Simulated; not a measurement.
The gradient vanishes at this geometry of Ge2H4Si.

```xyz
7

Ge     1.7662    -0.4475     0.0931
Si     1.4508     1.6648    -0.3054
Ge    -0.7911     0.2018    -0.0438
H      1.6660    -1.9744     0.3834
H     -1.4448     1.5876    -0.2920
H     -1.3278    -0.2947     1.3253
H     -1.3194    -0.7375    -1.1606
```
Charge 0, spin multiplicity 1.

Question: Minimum or saddle, according to PBE/def2-TZVP, restricted?

Answer: First-order saddle, 71i cm⁻¹. Harmonic wavenumbers (cm⁻¹): 71i, 128, 204, 229, 360, 422 (the lowest ones). The lowest imaginary mode moves mainly H5, H6, H7. Stepping along it and relaxing lowers the energy by 2.05 kcal/mol: the bonds are kept (that point against this one: Ge–Si 2.17/2.57 against 2.17/2.69 Å; sorted bond angles differing by up to 24°; H–Ge–Ge–Si torsions 80/180° against 1/123/124/180°), and the point group is then Cs (minimum). Another start of this set ends 16.8 kcal/mol lower than the final point (bonds 1 Ge–Ge, 1 Ge–H, 2 Ge–Si, 3 H–Si; Cs).
